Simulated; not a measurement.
Calculated with an electronic-structure code (gas phase, PBE0-D4/def2-TZVP geometries, no zero-point term in ΔE). CCSD(T)/CBS adds triple-zeta CCSD(T) − MP2 to the extrapolated MP2 energy (def2 sets, frozen cores). Functionals use def2-TZVPP. One conformer a species, not always the lowest. Close contacts that the SMILES don't draw, and that count in the energies: H···B 1.31 Å in `B[Si](B)(C)[SiH3]`.

Consider the cleavage of the B–Si bond: `B[Si](B)(C)[SiH3]` + `OC[SiH](F)F` → `BOC[SiH](F)F` + `B[SiH](C)[SiH3]`.

```csv
species,r2SCAN energy (Eh)
`B[Si](B)(C)[SiH3]`,-672.68780
`OC[SiH](F)F`,-605.02464
`BOC[SiH](F)F`,-630.49362
`B[SiH](C)[SiH3]`,-647.25688
```

Work out ΔE.

ΔE = (-630.49362) + (-647.25688) − (-672.68780) − (-605.02464) = -0.03806 Eh = -23.9 kcal/mol. CCSD(T)/CBS gives -31.2 kcal/mol.

Largest T1 diagnostic among the species: 0.013.

In def2-TZVPP, CCSD(T) changes the Hartree–Fock value by +32.9 kcal/mol (the triples alone add +5.1 kcal/mol) and MP2 changes it by +37.3 kcal/mol. From PBE to PBE0 (25 % exact exchange), in def2-TZVPP and without D4, ΔE moves by −4.7 kcal/mol. The D4 term adds +2.1 kcal/mol with B3LYP and +1.0 kcal/mol with PBE0; it sums over pairs of atoms, weighted by their polarisabilities, and B3LYP, whose exchange is more repulsive, gets the larger term.

B3LYP here is the variant with VWN-RPA as its local correlation; programs differ in this.

Wall times of runs on species here (9 to 15 atoms): PBE0-D4/def2-TZVPP single point (4 runs), 1.6 to 4.8 s each; PBE0-D4/def2-TZVP vibrational analysis (2 runs), 2.6 to 3.2 min each. They ran on 4 threads of various Arm Neoverse and Intel Xeon processors (where recorded). Some hosts were shared with other jobs. The program was a development build.
